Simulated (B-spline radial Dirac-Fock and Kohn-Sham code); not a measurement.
## Binding energies of U⁵⁵⁺ at several levels of theory

System: uranium as U⁵⁵⁺, [Kr] 4d1.

The density-functional columns are spherical, spin-unpolarised Dirac-Kohn-Sham results without Breit or QED terms: −ε is minus the orbital energy of the initial state and ΔSCF the difference of two total energies. The reference in the last column comes from multi-electron Dirac-Fock with separately optimised hole states, Breit and Lamb-shift corrections added in first order. All numbers are from an atomic code on a B-spline grid, in eV; a selection of levels is shown. The Kohn-Sham columns are given as differences from the reference. For the 1s level of heavy atoms much of the gap between ΔSCF and the reference is the Breit and QED part, -739.4 eV here; for other levels the error of the functional can be larger.

```
     level  LDA −ε − DF  LDA ΔSCF − DF  Dirac-Fock
    K (1s)        -73.7         +735.1    118675.4
   L1 (2s)       -215.8          -30.5     24833.2
L2 (2p1/2)       -142.9          +89.3     24024.0
L3 (2p3/2)       -182.9           +5.2     20235.5
   M1 (3s)       -137.2          -61.2      8498.2
M2 (3p1/2)       -111.1          -30.2      8142.1
M3 (3p3/2)       -110.0          -37.6      7230.1
M4 (3d3/2)        -78.9           +4.7      6681.9
M5 (3d5/2)        -82.0           -1.2      6497.8
   N1 (4s)        -52.6          -13.0      4000.0
N2 (4p1/2)        -29.9          +10.4      3830.2
N3 (4p3/2)        -33.5           +3.6      3528.8
 N4,5 (4d)        -33.0           +5.3      3265.4
```

Values without a named source are computed, but for edge energies of neutral atoms, which are taken from tables.
